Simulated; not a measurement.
The numbers below are computed, except where a source is named.
Question: The mean radii <r> (bohr) of the occupied orbitals of an atom or ion are listed with their occupations. Level of theory: scalar-relativistic Kohn-Sham, PBE, spin-polarised, spherical densities, finite nucleus; Fermi nuclear charge, rms radius of each element as measured or else 0.836 A^(1/3) + 0.57 fm (a radial shooting solver on a logarithmic mesh with Libxc functionals).

orbital  occ.      <r>
1s          2  0.01504
2s          2  0.06324
2p          6  0.05797
3s          2   0.1630
3p          6   0.1657
3d         10   0.1502
4s          2   0.3540
4p          6   0.3771
4d         10   0.3903
4f         14   0.3869

Name the element and its charge. Open shells, if any, are filled with parallel spins first.

Answer: Z = 86, radon, charge +26: Rn26+ in [Kr] 4d10 4f14. The 1s radius gives Z: for a bare nucleus <r> = (2 gamma + 1)/(2Z) with gamma = sqrt(1 - (Z/c)^2), 0.01487 bohr for Z = 86, and screening makes it slightly larger (0.01504 here). The occupations add up to 60, and the charge is Z minus that.

The run behind this took 0.21 s (wall time) on one thread (processor not recorded).
